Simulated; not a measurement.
Results of a calculation; reference values are marked as such.
Species: Cf69+. Configuration: [Ar] 3d10 4s1.

Code: a radial shooting solver on a logarithmic mesh with Libxc functionals. Model: scalar-relativistic Kohn-Sham, r2SCAN, spin-polarised, spherical densities, finite nucleus; open shells are filled with parallel spins first (spin-orbit coupling, left out, can overturn this in heavy ions); meta-GGA in the generalised Kohn-Sham scheme; Fermi nuclear charge, rms radius 5.84 fm (estimated from 0.836 A^(1/3) + 0.57 fm).

Energy parts (eV):
total: -775006.00
kinetic: 958774.57
electron-nucleus: -1834989.36
Hartree: 110709.78
exchange-correlation: -9500.99

Orbitals (lengths in bohr, moments of r in powers of bohr; <r^-3> diverges for s and p1/2):
| orbital | occ. | eigenvalue (eV) | <r^-3> | <r> | <r^2> |
|---|---|---|---|---|---|
| 1s up | 1 | -140297.9 | - | 0.01239 | 0.0002179 |
| 1s down | 1 | -140295.7 | - | 0.01239 | 0.0002179 |
| 2s up | 1 | -30602.25 | - | 0.05186 | 0.003210 |
| 2s down | 1 | -30600.94 | - | 0.05186 | 0.003210 |
| 2p up | 3 | -25689.66 | 62870 | 0.04919 | 0.002970 |
| 2p down | 3 | -25688.37 | 62870 | 0.04919 | 0.002970 |
| 3s up | 1 | -11042.73 | - | 0.1318 | 0.01988 |
| 3s down | 1 | -11040.35 | - | 0.1318 | 0.01988 |
| 3p up | 3 | -9673.001 | 16470 | 0.1363 | 0.02154 |
| 3p down | 3 | -9670.344 | 16470 | 0.1363 | 0.02152 |
| 3d up | 5 | -8649.338 | 1731 | 0.1237 | 0.01775 |
| 3d down | 5 | -8646.604 | 1732 | 0.1236 | 0.01773 |
| 4s up | 1 | -5513.297 | - | 0.2587 | 0.07535 |
| 4s down | 0 | -5486.030 | - | 0.2584 | 0.07523 |
| 4p up | 0 | -4993.242 | 6066 | 0.2711 | 0.08331 |
| 4p down | 0 | -4967.103 | 6074 | 0.2714 | 0.08355 |
| 5s up | 0 | -3255.028 | - | 0.4236 | 0.2018 |

The highest occupied level is 4s up at -5513.3 eV. The spin density at the nucleus is 66438 e/bohr^3 (1s 271, 2s 102, 3s 56, 4s 66009). The density falls to 0.001 e/bohr^3 at r = 0.62 bohr. Spin moment in Bohr magnetons: 1. Summed over all electrons, <r^2> = 0.4464 bohr^2, which gives a Langevin (diamagnetic) susceptibility term of -0.354 x 10^-6 cm^3/mol. For comparison, the ionisation energy in NIST's Atomic Spectra Database is 5520 eV (theoretical). In exact Kohn-Sham theory the highest level is minus the ionisation energy, but local and semilocal functionals leave it too shallow, through self-interaction and a potential that decays too fast; potentials with the right tail come closer.

Timing: the run behind this took 0.15 s of wall time on one thread (processor not recorded).
